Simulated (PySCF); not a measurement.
NICS in isomers of C7H9O2P.

Definitions: NICS(0) = −σiso at the ring centroid; NICS(1) = −σiso and NICS(1)zz = −σzz at ±1 Å along the ring normal z. Level: GIAO PBE0/pcSseg-1 (PySCF, non-relativistic, gas phase) on the GFN2-xTB geometries, one conformer each. Atom numbers follow the mapped SMILES.

Question: Order these rings by mean NICS(1)zz, lowest (most negative) first (ppm).
A. ring C3–C4–C5–C6–O7 in `[O:1]=[P:2]1([c:3]2[cH:4][cH:5][cH:6][o:7]2)[CH2:8][CH2:9][CH2:10]1`
B. ring C3–C4–P6 in `[CH2:1]=[CH:2][C:3]1=[C:4]([CH3:5])[P@:6]1(=[O:7])[C:8]([CH3:9])=[O:10]`
C. ring C5–C6–C7–C8–C9–C10 in `[CH3:1][P@:2](=[O:3])([OH:4])[c:5]1[cH:6][cH:7][cH:8][cH:9][cH:10]1`
D. ring C6–C7–C8–C9–O10 in `[CH2:1]=[CH:2][P@@:3]([CH3:4])(=[O:5])[c:6]1[cH:7][cH:8][cH:9][o:10]1`
E. ring C8–C9–C10 in `[CH:1]#[C:2][P@:3](=[O:4])([C:5]([CH3:6])=[O:7])[CH:8]1[CH2:9][CH2:10]1`

Answer: C (-29.0), A (-27.9), D (-26.9), E (-24.8), B (-11.1).

```
                   SMILES                                                     ring  NICS(0)  NICS(1)  NICS(1)zz  HOMA  rms pucker (Å)  ring atoms with four or more neighbours
     C[P@](=O)(O)c1ccccc1         6-membered carbocycle; formal bonds all aromatic     -8.7    -11.7      -29.0  1.00            0.00                                        0
        O=P1(c2ccco2)CCC1        5-membered ring with O; formal bonds all aromatic    -12.5    -11.0      -27.9  0.58            0.00                                        0
   C=C[P@@](C)(=O)c1ccco1        5-membered ring with O; formal bonds all aromatic    -11.9    -10.7      -26.9  0.50            0.00                                        0
 C#C[P@](=O)(C(C)=O)C1CC1           3-membered carbocycle; formal bonds all single    -45.3     -9.2      -24.8     –            0.00                                        3
C=CC1=C(C)[P@]1(=O)C(C)=O  3-membered ring with P; formal bonds 1 double, 2 single    -18.3     -8.3      -11.1     –            0.00                                        1
```

NICS(0) gives another order. The isotropic NICS(1) gives the same order. HOMA uses Krygowski's 1993 parameters; it is left out where a ring has a four-coordinate atom, a triple bond, no multiple bond or a kind of bond without parameters. NICS(1) and NICS(1)zz are means over the two faces.

Cost: 5 timed runs behind this (PBE0/pcSseg-1 NMR shielding; inputs of 19 atoms) took 48 s to 3.1 min of wall time each (median 1.7 min), on one thread of Arm Neoverse V1 or Intel Xeon Platinum 8375C (where recorded). Some hosts were shared with other jobs.
